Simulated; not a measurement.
InH3 adduct: binding per atom (eV) at several levels, gas phase, relaxed structures. Core potentials for In in the def2 sets, no spin–orbit coupling. Binding counts from free atoms in the multiplicity of their measured ground term, without zero-point energy. A dash marks a value that wasn't run or was left out as unsound. The structures are stationary points that may keep the symmetry of their start. Correlated methods freeze inner cores and use unrestricted references for open shells.

| species | state | geometry | PBE-D4/def2-SVP | PBE-D4/def2-TZVP | r2SCAN-D4/def2-TZVP | BHLYP-D4/def2-TZVP | MP2/def2-TZVP |
| --- | --- | --- | --- | --- | --- | --- | --- |
| In(CO)H3 (CH3InO) | singlet | PBE-D4/def2-TZVP | 3.23 | 3.21 | 3.16 | 3.01 | 3.10 |
| In(H2S)H3 (InH5S) | singlet | r2SCAN-D4/def2-TZVP | 2.21 | 2.23 | 2.27 | – | 2.09 |
| In(H2O)H3 (InOH5) | singlet | PBE-D4/def2-TZVP | 2.54 | 2.55 | 2.56 | 2.49 | 2.43 |
| In(PF3)H3 (InPH3F3) | singlet | r2SCAN-D4/def2-SVP | 2.92 | 2.98 | 2.94 | 2.77 | – |
| In(PH3)H3 (InPH6) | singlet | B3LYP-D4/def2-TZVP | 2.25 | 2.27 | 2.31 | 2.31 | 2.11 |
| In(NH3)H3 (InNH6) | singlet | PBE-D4/def2-TZVP | 2.63 | 2.64 | 2.63 | 2.60 | 2.48 |
| In(CNMe)H3 (C2H6InN) | singlet | r2SCAN-D4/def2-SVP | 3.47 | 3.45 | 3.38 | 3.29 | 3.27 |
| In(NCMe)H3 (C2H6InN) | singlet | PBE-D4/def2-SVP | 3.56 | 3.54 | 3.47 | 3.37 | 3.37 |
| In(NH2Me)H3 (CH8InN) | singlet | PBE0-D4/def2-SVP | 3.08 | 3.07 | 3.05 | 3.00 | 2.90 |
| In(OMe2)H3 (C2H9InO) | singlet | r2SCAN-D4/def2-SVP | 3.33 | 3.31 | 3.29 | 3.21 | – |
| In(NHMe2)H3 (C2H10InN) | singlet | PBE-D4/def2-SVP | 3.35 | 3.33 | 3.29 | – | – |
| In(OCMe2)H3 (C3H9InO) | singlet | r2SCAN-D4/def2-SVP | 3.70 | 3.67 | 3.62 | – | – |
| In(phosphinine)H3 (C5H8InP) | singlet | PBE0-D4/def2-SVP | 4.14 | 4.11 | 4.02 | – | 3.91 |
| In(AsMe3)H3 (C3H12AsIn) | singlet | PBE-D4/def2-SVP | 3.36 | 3.35 | 3.33 | 3.27 | 3.19 |

Problem. Estimate the column for PBE0-D4/def2-SVP.

Solution. In(CO)H3 (CH3InO) 3.13; In(H2S)H3 (InH5S) 2.21; In(H2O)H3 (InOH5) 2.51; In(PF3)H3 (InPH3F3) 2.78; In(PH3)H3 (InPH6) 2.25; In(NH3)H3 (InNH6) 2.61; In(CNMe)H3 (C2H6InN) 3.40; In(NCMe)H3 (C2H6InN) 3.49; In(NH2Me)H3 (CH8InN) 3.05; In(OMe2)H3 (C2H9InO) 3.29; In(NHMe2)H3 (C2H10InN) 3.31; In(OCMe2)H3 (C3H9InO) 3.65; In(phosphinine)H3 (C5H8InP) 4.07; In(AsMe3)H3 (C3H12AsIn) 3.33.

Timing: 135 timed runs behind this (inputs of 6 to 17 atoms) took 0.4 to 70 s of wall time each (median 3.3 s), on 2 to 4 threads of various AMD EPYC, Arm Neoverse and Intel Xeon processors. For example: PBE-D4/def2-SVP single point (14 runs, 6 to 17 atoms), 0.4 to 3.3 s each on 2 to 4 threads; PBE-D4/def2-TZVP single point (21 runs, 6 to 17 atoms), 0.65 to 17 s each on 2 to 4 threads; r2SCAN-D4/def2-TZVP relaxation (7 atoms), 5.5 s on 4 threads; PBE0-D4/def2-SVP relaxation (2 runs, 11 to 15 atoms), 38 to 48 s each on 4 threads. This isn't a like-for-like benchmark. The hosts were shared, and the program was a development build.
